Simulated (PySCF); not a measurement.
OSi, charge +1, doublet, geometry from GFN2-xTB (a state made from the parent by changing its charge; the spin is typed, not shown lowest); PBE0/cc-pVDZ, IEF-PCM(toluene) (PySCF).

Here is a job for PySCF.
```python
from pyscf import gto, scf, dft, solvent

mol = gto.M(
    atom='''
Si   -0.00000000   -0.00000000   -0.54024550
O     0.00000000    0.00000000    0.94542963
''',
    basis='cc-pvdz',
    charge=1,
    spin=1,
    verbose=4,
)

mf = dft.UKS(mol)
mf.xc = 'pbe0'
mf = mf.PCM()
mf.with_solvent.method = 'IEF-PCM'
mf.with_solvent.eps = 2.3741
mf.kernel()
```

It wrote (shortened):

```
PySCF version 2.14.0

[INPUT] verbose = 4
[INPUT] num. atoms = 2
[INPUT] num. electrons = 21
[INPUT] charge = 1
[INPUT] spin (= nelec alpha-beta = 2S) = 1
[INPUT] symmetry False subgroup None
[INPUT] Mole.unit = angstrom
[INPUT] Symbol           X                Y                Z      unit          X                Y                Z       unit  Magmom
[INPUT]  1 Si     0.000000000000   0.000000000000  -0.540245500000 AA    0.000000000000   0.000000000000  -1.020916035029 Bohr   0.0
[INPUT]  2 O      0.000000000000   0.000000000000   0.945429630000 AA    0.000000000000   0.000000000000   1.786603070749 Bohr   0.0

nuclear repulsion = 39.8928718844745
number of shells = 10
number of NR pGTOs = 67
number of NR cGTOs = 32
basis = cc-pvdz
ecp = {}

******** <class 'pyscf.solvent._attach_solvent.PCMUKS'> ********
method = PCMUKS
initial guess = minao
damping factor = 0
level_shift factor = 0
DIIS = <class 'pyscf.scf.diis.CDIIS'>
diis_start_cycle = 1
diis_space = 8
diis_damp = 0
SCF conv_tol = 1e-09
SCF conv_tol_grad = None
SCF max_cycles = 50
direct_scf = True
direct_scf_tol = 1e-13
number electrons alpha = 11  beta = 10
XC library pyscf.dft.libxc version 7.1.2
    S. Lehtola, C. Steigemann, M. J. T. Oliveira, and M. A. L. Marques,  SoftwareX 7, 1–5 (2018)
XC functionals = pbe0
    C. Adamo and V. Barone,  J. Chem. Phys. 110, 6158 (1999)
    M. Ernzerhof and G. E. Scuseria,  J. Chem. Phys. 110, 5029 (1999)
radial grids:
    Treutler-Ahlrichs [JCP 102, 346 (1995); DOI:10.1063/1.469408] (M4) radial grids

becke partition: Becke, JCP 88, 2547 (1988); DOI:10.1063/1.454033
pruning grids: <function nwchem_prune>
grids dens level: 3
symmetrized grids: False
atomic radii adjust function: <function treutler_atomic_radii_adjust>
small_rho_cutoff = 0
******** <class 'pyscf.solvent.pcm.PCM'> (In testing) ********

WARN: PCM is an experimental feature. It is still in testing.
Features and APIs may be changed in the future.

lebedev_order = 29 (302 grids per sphere)
eps = 2.3741
frozen = False
Set gradient conv threshold to 3.16228e-05
tot grids = 33264
PCM E_diel = -3.69775525118114e-05
Solvent Energy = -3.69775525118114e-05
init E= -364.549082214527

PCM E_diel = -0.0875077165019343
Solvent Energy = -0.0875077165019343
cycle= 1 E= -363.907648803516  delta_E= 0.641  |g|= 0.659  |ddm|= 1.08
PCM E_diel = -0.210874506262275
Solvent Energy = -0.210874506262275
cycle= 2 E= -361.023027024418  delta_E= 2.88  |g|= 2.19  |ddm|= 1.81
PCM E_diel = -0.0645662352853131
Solvent Energy = -0.0645662352853131
cycle= 3 E= -364.147672145397  delta_E= -3.12  |g|= 0.0506  |ddm|= 1.43
PCM E_diel = -0.0625011716492221
Solvent Energy = -0.0625011716492221
cycle= 4 E= -364.149876930134  delta_E= -0.0022  |g|= 0.0487  |ddm|= 0.106
PCM E_diel = -0.0625303603322186
Solvent Energy = -0.0625303603322186
cycle= 5 E= -364.150803897759  delta_E= -0.000927  |g|= 0.0331  |ddm|= 0.0309
PCM E_diel = -0.0627288350430316
Solvent Energy = -0.0627288350430316
cycle= 6 E= -364.151406069052  delta_E= -0.000602  |g|= 0.0138  |ddm|= 0.0284
PCM E_diel = -0.0628210407770584
Solvent Energy = -0.0628210407770584
cycle= 7 E= -364.151558849713  delta_E= -0.000153  |g|= 0.00122  |ddm|= 0.0227
PCM E_diel = -0.062816934347104
Solvent Energy = -0.062816934347104
cycle= 8 E= -364.1515644352  delta_E= -5.59e-06  |g|= 0.000511  |ddm|= 0.00431
PCM E_diel = -0.0628012929292151
Solvent Energy = -0.0628012929292151
cycle= 9 E= -364.151565523113  delta_E= -1.09e-06  |g|= 0.00018  |ddm|= 0.00271
PCM E_diel = -0.0627983535172633
Solvent Energy = -0.0627983535172633
cycle= 10 E= -364.151565548331  delta_E= -2.52e-08  |g|= 2.86e-05  |ddm|= 0.000278
PCM E_diel = -0.0627979850052082
Solvent Energy = -0.0627979850052082
cycle= 11 E= -364.151565548881  delta_E= -5.5e-10  |g|= 1.99e-06  |ddm|= 3.67e-05
PCM E_diel = -0.0627978801297103
Solvent Energy = -0.0627978801297103
Extra cycle  E= -364.151565548873  delta_E= 7.56e-12  |g|= 4.88e-06  |ddm|= 4.35e-06
converged SCF energy = -364.151565548873  <S^2> = 0.75881963  2S+1 = 2.0088003
```
